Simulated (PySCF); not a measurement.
## Dipole moment and polarisability of Ga(CNMe)Et3

Species: Ga(CNMe)Et3, C8H18GaN.
Structure used (PBE0-D3(BJ)/def2-SVP), in Å, numbered top down from 1:
```xyz
28
C8H18GaN angstrom
Ga     0.0063    0.0253   -0.8763
C     -0.0036   -0.0507    1.2981
N     -0.0234   -0.0790    2.4602
C     -0.0449   -0.1151    3.8668
H      0.6715    0.6157    4.2678
H      0.2302   -1.1198    4.2165
H     -1.0528    0.1308    4.2292
C      1.9755    0.2466   -1.1729
C      2.8272   -0.9329   -0.7158
H      2.3159    1.1786   -0.6883
H      2.1188    0.4169   -2.2555
H      3.9050   -0.7923   -0.9131
H      2.7255   -1.1158    0.3684
H      2.5288   -1.8688   -1.2164
C     -1.1628    1.6357   -1.1221
C     -0.5877    2.9368   -0.5733
H     -2.1530    1.4337   -0.6771
H     -1.3481    1.7335   -2.2072
H     -1.2444    3.8082   -0.7453
H     -0.4148    2.8813    0.5159
H      0.3874    3.1754   -1.0291
C     -0.7997   -1.7716   -1.2508
C     -2.2260   -1.9496   -0.7419
H     -0.1431   -2.5589   -0.8406
H     -0.7711   -1.9143   -2.3464
H     -2.6516   -2.9406   -0.9812
H     -2.2872   -1.8356    0.3548
H     -2.9080   -1.1965   -1.1697
```

Level: PBE0/def2-SVPD (PySCF), static field, nuclei fixed, core orbitals frozen in the response. The polarisability tensor in these axes (au):

```
x   134.47  -0.03  -0.38
y    -0.03 134.56  -0.29
z    -0.38  -0.29 148.01
```

Problem. Diagonalise the tensor; give its mean and Δα, where Δα² is half the sum of the squared differences of the eigenvalues.

Solution. Principal values 134.45, 134.56 and 148.03 au; mean 139.02 au = 20.60 Å³ = 22.92 × 10⁻⁴⁰ C²·m²/J; Δα = 13.53 au (10 % of the mean).

Problem. What is the dipole moment, and where does it point?

Solution. (-0.07, -0.20, 6.61) D, 6.61 D in size, pointing from the negative to the positive side. Measured along this direction, the outermost atoms are H11, H25 and H18 at the negative end and H6, H5 and H7 at the positive end.

Problem. Give the eigenvalues of the traceless quadrupole moment Θ = ½Σq(3rr − r²1), origin at the centre of nuclear charge.

Solution. -15.03, -15.01, 30.04 D·Å. The values depend on the origin, since the dipole doesn't vanish. The electronic extent ⟨r²⟩ about the same centre is 2469 bohr², a root-mean-square distance of 2.58 Å for the 104 electrons.

Problem. In a dilute gas of rigid molecules at 400 K, how does the orientational term μ²/3kT compare with the electronic polarisability?

Solution. In Gaussian units μ²/3kT = 264.06 Å³ against 20.60 Å³, a ratio of 12.82; the Debye molar polarisation (4π/3)N_A(α + μ²/3kT) is 718.1 cm³/mol, leaving out the vibrational part.

Problem. Find the Langevin capture rate constant for NH4+ (18.034 u) meeting this molecule (197.069 u), k = 2.342 × 10⁻⁹ cm³/s × √(α in Å³ / reduced mass in u).

Solution. The reduced mass is 16.52 u, so k = 2.62 × 10⁻⁹ cm³/s. The formula leaves out the permanent dipole, which adds to the capture rate.

Problem. Sum over states: ᾱ = Σ f/ω², ω in Eh. What share falls to these 15 lowest TDDFT singlets (eV, f)? 4.36, 0.0001; 4.40, 0.0135; 4.40, 0.0146; 4.60, 0.1003; 5.25, 0.0001; 5.25, 0.0001; 5.95, 0.0130; 5.95, 0.0130; 6.35, 0.0162; 6.35, 0.0164; 6.50, 0.0035; 6.58, 0.0368; 6.58, 0.0365; 6.60, 0.0006; 6.80, 0.0161.

Solution. They add up to 7.32 au, 5.3 % of the 139.02 au; the largest single term is 3.52 au, from the state at 4.60 eV. Terms in order: 0.00, 0.52, 0.56, 3.52, 0.00, 0.00, 0.27, 0.27, 0.30, 0.30, 0.06, 0.63, 0.62, 0.01, 0.26 au. Higher excitations give the rest. The strengths listed sum to 0.281.

Isolated species at its PBE0-D3(BJ)/def2-SVP geometry (one conformer only). The calculation is non-relativistic, for gallium too.

Timing: the TDDFT PBE0/def2-SVPD run behind this (28 atoms in its input) needed 75 s of wall time on 2 threads of AMD EPYC 9R45, with a peak memory of 2.5 GiB. The host was shared with other jobs, which can slow a run.
